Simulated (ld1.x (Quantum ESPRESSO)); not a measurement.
# How hard is this Gd (Z = 64) TM potential?

```
Element                 : gadolinium
Generator               : ld1.x (Quantum ESPRESSO) 7.5
Type                    : norm-conserving Troullier–Martins (Kleinman–Bylander form)
Functional              : Wu–Cohen
Relativity              : fully relativistic
Frozen core             : [Xe] 4f7
Valence charge          : 3
Reference configuration : 5d1 6s0.5 6p0 (charge +1.5)
Partial waves           : 6s (bound): rc 3.10 bohr; 6p (bound, empty): rc 3.95 bohr; 5d (bound): rc 2.30 bohr
Local potential         : the d channel
Core correction         : none
```

Open shells are filled in proportion to 2j + 1 (rel_dist='average').

The pseudo-atom Hamiltonian at the reference potential is diagonalised in spherical Bessel functions j_l(qr) that vanish at 20 bohr, with q² up to the cutoff. All-electron valence levels (Ry): 6s -0.8781, 6p1/2 -0.6127, 6p3/2 -0.5776, 5d3/2 -0.8723, 5d5/2 -0.8473.

Question: How do the lowest levels (Ry) of each channel move with the cutoff, and are there ghosts?

Answer:

```json
{"cutoff (Ry)": "8", "s #1": "-2.4852", "s #2": "-0.8768", "p1/2 #1": "-0.6127", "p1/2 #2": "-0.2726", "p3/2 #1": "-0.5778", "p3/2 #2": "-0.5279", "p3/2 #3": "-0.2344", "d3/2 #1": "-0.7853", "d3/2 #2": "-0.2722", "d5/2 #1": "-0.7853", "d5/2 #2": "-0.2722", "f #1": "-0.1908", "Σ f·Δε (mRy)": "72.5"}
{"cutoff (Ry)": "10", "s #1": "-2.6503", "s #2": "-0.8778", "p1/2 #1": "-0.6127", "p1/2 #2": "-0.4276", "p3/2 #1": "-0.7102", "p3/2 #2": "-0.5776", "p3/2 #3": "-0.2356", "d3/2 #1": "-0.8210", "d3/2 #2": "-0.2786", "d5/2 #1": "-0.8210", "d5/2 #2": "-0.2786", "f #1": "-0.1911", "Σ f·Δε (mRy)": "36.2"}
{"cutoff (Ry)": "12", "s #1": "-2.7160", "s #2": "-0.8780", "p1/2 #1": "-0.6127", "p1/2 #2": "-0.5350", "p3/2 #1": "-0.8046", "p3/2 #2": "-0.5776", "p3/2 #3": "-0.2361", "d3/2 #1": "-0.8416", "d3/2 #2": "-0.2823", "d5/2 #1": "-0.8416", "d5/2 #2": "-0.2823", "f #1": "-0.1913", "Σ f·Δε (mRy)": "15.6"}
{"cutoff (Ry)": "15", "s #1": "-2.7351", "s #2": "-0.8780", "p1/2 #1": "-0.6127", "p1/2 #2": "-0.5955", "p3/2 #1": "-0.8558", "p3/2 #2": "-0.5776", "p3/2 #3": "-0.2364", "d3/2 #1": "-0.8514", "d3/2 #2": "-0.2842", "d5/2 #1": "-0.8514", "d5/2 #2": "-0.2842", "f #1": "-0.1914", "Σ f·Δε (mRy)": "5.7"}
{"cutoff (Ry)": "18", "s #1": "-2.7387", "s #2": "-0.8781", "p1/2 #1": "-0.6127", "p1/2 #2": "-0.6058", "p3/2 #1": "-0.8650", "p3/2 #2": "-0.5776", "p3/2 #3": "-0.2364", "d3/2 #1": "-0.8562", "d3/2 #2": "-0.2851", "d5/2 #1": "-0.8562", "d5/2 #2": "-0.2851", "f #1": "-0.1914", "Σ f·Δε (mRy)": "0.8"}
{"cutoff (Ry)": "21", "s #1": "-2.7387", "s #2": "-0.8781", "p1/2 #1": "-0.6127", "p1/2 #2": "-0.6088", "p3/2 #1": "-0.8676", "p3/2 #2": "-0.5776", "p3/2 #3": "-0.2364", "d3/2 #1": "-0.8569", "d3/2 #2": "-0.2852", "d5/2 #1": "-0.8569", "d5/2 #2": "-0.2852", "f #1": "-0.1915", "Σ f·Δε (mRy)": "0.2"}
{"cutoff (Ry)": "25", "s #1": "-2.7388", "s #2": "-0.8781", "p1/2 #1": "-0.6127", "p1/2 #2": "-0.6093", "p3/2 #1": "-0.8681", "p3/2 #2": "-0.5776", "p3/2 #3": "-0.2364", "d3/2 #1": "-0.8570", "d3/2 #2": "-0.2853", "d5/2 #1": "-0.8570", "d5/2 #2": "-0.2853", "f #1": "-0.1915", "Σ f·Δε (mRy)": "0.0"}
{"cutoff (Ry)": "400", "s #1": "-2.7393", "s #2": "-0.8781", "p1/2 #1": "-0.6127", "p1/2 #2": "-0.6096", "p3/2 #1": "-0.8683", "p3/2 #2": "-0.5776", "p3/2 #3": "-0.2364", "d3/2 #1": "-0.8570", "d3/2 #2": "-0.2853", "d5/2 #1": "-0.8570", "d5/2 #2": "-0.2853", "f #1": "-0.1915", "Σ f·Δε (mRy)": "0.0"}
```

Result: ghost states, extra bound levels that the all-electron valence spectrum of the same l lacks: s at -37.3 eV, p3/2 at -11.8 eV, p1/2 at -8.3 eV (a true bound ghost makes a file unfit for plane-wave use); 10 mRy is reached at 15 Ry and 1 mRy at 18 Ry.

1 of 7 tests not solved or not reliable.

Run time: the run behind this took 3.5 s of wall time on one thread (processor not recorded).
